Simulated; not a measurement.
`BOC(C)C` + `OB(O)[TeH]` → `CC(C)[Te]B(O)O` + `BO`  (substitution at a C–O bond)

Calculated with an electronic-structure code (gas phase, PBE0-D4/def2-TZVP geometries, no zero-point term in ΔE). CBS: MP2 limit from def2 TZ/QZ plus the TZ coupled-cluster correction, frozen cores. This one scheme is used for every species. Functionals use def2-TZVPP. B3LYP here is the variant with VWN-RPA as its local correlation; programs differ in this. Elements past krypton have def2 core potentials. For Te outer-core shells are correlated without core-valence functions, which leaves a few kJ/mol of doubt a bond. One conformer a species, not always the lowest.

| level | ΔE (kJ/mol) | difference from CCSD(T)/CBS |
| --- | --- | --- |
| LDA (SPW92) | -24.1 | 19.2 |
| PBE-D4 | -34.4 | 8.9 |
| CAM-B3LYP-D4 | -23.4 | 19.9 |
| ωB97X-V | -27.4 | 15.9 |
| B3LYP | -21.4 | 21.9 |
| BHLYP | -19.6 | 23.7 |
| CAM-B3LYP | -17.3 | 26.0 |
| RPA@PBE/def2-TZVPP | -35.0 | 8.3 |
| HF/CBS(def2) | -11.5 | 31.8 |
| MP2/CBS(def2) | -57.6 | -14.3 |
| CCSD(T)/CBS | -43.3 | 0 |

Largest T1 diagnostic among the species: 0.014.

In def2-TZVPP, CCSD(T) changes the Hartree–Fock value by −25.9 kJ/mol (the triples alone add −4.2 kJ/mol) and MP2 changes it by −40.2 kJ/mol. Leaving LDA and LC-ωPBE aside and taking each functional with its dispersion term where it has one, the values, not all of them listed here, spread over 13.5 kJ/mol, from PBE-QIDH to CAM-B3LYP-D4. LDA lies +4.2 kJ/mol from PBE without D4.

CCSD(T)/CBS has its own doubt, a few kJ/mol and more with outer-core shells, so smaller differences from it don't rank the levels.

Wall times of runs on species here (5 to 16 atoms): PBE-D4/def2-TZVPP single point (4 runs), 0.75 to 2.6 s each on 2 to 4 threads, plus one NVIDIA H100 GPU for one of the runs; PBE0-D4/def2-TZVP vibrational analysis (4 runs), 13 s to 2.9 min each on 2 to 4 threads, plus one NVIDIA H100 GPU for one of the runs. The processor wasn't recorded. Some GPUs were shared, so the times are rough. The program was a development build.
